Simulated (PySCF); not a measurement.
**33S chemical shifts**

How the numbers were obtained: shieldings: GIAO PBE0/pcSseg-1, coordinates at the GFN2-xTB level, in PySCF (one averaged value for each set of equivalent atoms, gas phase, a single conformation, non-relativistic).

Shieldings were converted by a linear fit to measured shifts: 33S (scatter 33.3 ppm rms vs sulfate, solution or neat liquid). A few per cent of atoms miss by over 2 rms, more outside the fitted compound classes.

Task: Give the 33S shifts of `F[Si](F)(F)CS[SiH2][SiH3]`, `C[S@](=O)CCC(=O)O`, `C/C=C/CS(=O)(=O)O`.

Result: 
```
                 compound             environment  δ (ppm)
F[Si](F)(F)CS[SiH2][SiH3]  sulfur bonded to C, Si     -514
        C[S@](=O)CCC(=O)O        sulfoxide sulfur      -17
        C/C=C/CS(=O)(=O)O         sulfonyl sulfur      -13
```

Task: Order these by 33S shift, lowest first.
A. C[C@@H]1CCOS1(=O)=O
B. CC[P@@](=O)(P)CSC
C. F[Si](F)(F)CS[SiH2][SiH3]
D. C=CCCS(=O)(=O)CC
E. CSc1nnc(C#N)n1C

Result: C (-514 ppm, sulfur bonded to C, Si), B (-376 ppm, sulfide sulfur), E (-331 ppm, sulfide sulfur), D (-27 ppm, sulfone sulfur), A (22 ppm, sulfonyl sulfur).

Cost: 8 timed runs behind this (PBE0/pcSseg-1 NMR shielding; inputs of 15 to 21 atoms) took 25 s to 2.5 min of wall time each (median 70 s), on one thread of various AMD EPYC, Arm Neoverse and Intel Xeon processors (where recorded). Some hosts were shared with other jobs, which can slow a run.
